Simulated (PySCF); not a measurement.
## Telling isomers of C₅H₄F₄O₂ apart by NMR

- shielding tensors at PBE0/pcSseg-1 (GIAO)
- structure optimised with GFN2-xTB
- program: PySCF 2.14
- one computed conformer, relativity neglected, gas phase, averaged over atoms made equivalent by symmetry, fast rotation or ring inversion

References, each an isolated molecule treated in the same way: ¹H (σref 31.72) and ¹³C (σref 186.93) against TMS. Splittings of carbon signals by F and P are missing where no couplings were computed. Where no couplings were computed, multiplicities follow the n + 1 count of equivalent neighbours, and m marks all less simple cases (inequivalent or close neighbours, rings, F or P nearby). Shifts are as computed. Against solution values, carbons near 30 ppm lie about +3 ppm off and those near 130 ppm about +5 ppm. Of 1309 compounds with measured shifts, 239 miss one by over three times the rms of a fit or turn the order of signals round; such compounds aren't used in these exercises.

(1) Tabulate the signals of `F[C@@H]1C=C(OC(F)(F)F)OC1`, `F[C@@H]1C=CO[C@H]1OC(F)(F)F`, `F/C=C\O/C=C(/F)OC(F)F`, `F[C@H]1C=C(OC(F)(F)F)CO1`, `O=C1CO[C@@H]1[C@H](F)C(F)(F)F`, `O=C([C@@H]1OC[C@H]1F)C(F)(F)F` and their relative energies.

(2) What is the quickest way to tell F[C@@H]1C=C(OC(F)(F)F)OC1 from F[C@H]1C=C(OC(F)(F)F)CO1?

(3) What is the quickest way to tell F[C@@H]1C=CO[C@H]1OC(F)(F)F from O=C1CO[C@@H]1[C@H](F)C(F)(F)F?

(4) What is the quickest way to tell F[C@@H]1C=CO[C@H]1OC(F)(F)F from F[C@H]1C=C(OC(F)(F)F)CO1?

Results:

(1) 
```tsv
SMILES	carbon types	δC	δH	E rel. (kcal/mol)
F[C@@H]1C=C(OC(F)(F)F)OC1	2×C 2×CH 1×CH2	169.1, 128.9, 98.1, 81.8, 78.8	6.26 (m, 1H), 4.93 (m, 1H), 4.86 (m, 1H), 4.73 (m, 1H)	2.9
F[C@@H]1C=CO[C@H]1OC(F)(F)F	1×C 4×CH	160.8, 130.3, 109.0, 107.5, 104.4	6.77 (m, 1H), 6.26 (m, 1H), 6.03 (m, 1H), 5.63 (m, 1H)	0.0
F/C=C\O/C=C(/F)OC(F)F	1×C 4×CH	158.8, 140.7, 132.6, 122.6, 120.7	7.61 (m, 1H), 6.93 (m, 1H), 6.44 (m, 1H), 5.72 (m, 1H)	45.1
F[C@H]1C=C(OC(F)(F)F)CO1	2×C 2×CH 1×CH2	162.7, 130.1, 120.9, 112.1, 75.4	6.71 (m, 1H), 5.74 (m, 1H), 5.18 (m, 1H), 4.80 (m, 1H)	0.1
O=C1CO[C@@H]1[C@H](F)C(F)(F)F	2×C 2×CH 1×CH2	202.7, 130.6, 104.0, 95.0, 94.2	5.72 (m, 1H), 5.71 (m, 1H), 5.55 (m, 1H), 5.21 (m, 1H)	14.3
O=C([C@@H]1OC[C@H]1F)C(F)(F)F	2×C 2×CH 1×CH2	199.3, 125.2, 93.1, 92.9, 80.1	5.58 (m, 1H), 5.46 (m, 1H), 5.19 (m, 1H), 5.03 (m, 1H)	21.2
```

Energies are electronic energies at PBE0/pcSseg-1 on these geometries, without zero-point or thermal terms, each for the one conformer computed, which needn't be the lowest.

(2) Both give the same number of carbon signals, with the same numbers of each carbon type, so the positions decide. The first has a β carbon of an enol-ether or enamine type C=C (CH) at 81.8 ppm, the second an allylic sp3 CH bonded to F and O at 120.9 ppm. Their most deshielded carbons lie at 169.1 and 162.7 ppm. In the proton spectra the most deshielded non-exchanging signals are 6.26 (m, 1H) and 6.71 (m, 1H).

(3) Both give the same number of carbon signals, but DEPT or the intensities differ. The first has an alkene carbon bearing oxygen (CH) at 160.8 ppm, the second a ketone carbonyl carbon (C) at 202.7 ppm. In the proton spectra the most deshielded non-exchanging signals are 6.77 (m, 1H) and 5.72 (m, 1H).

(4) Both give the same number of carbon signals, but DEPT or the intensities differ. The first has an alkene carbon bearing oxygen (CH) at 160.8 ppm, the second an allylic sp3 CH2 bonded to O at 75.4 ppm. Their most deshielded carbons lie at 160.8 and 162.7 ppm.

Time and hardware: 6 timed runs behind this (PBE0/pcSseg-1 NMR shielding; inputs of 15 atoms) took 53 to 70 s of wall time each (median 68 s), on one thread of Arm Neoverse N1 (where recorded). Some hosts were shared with other jobs.
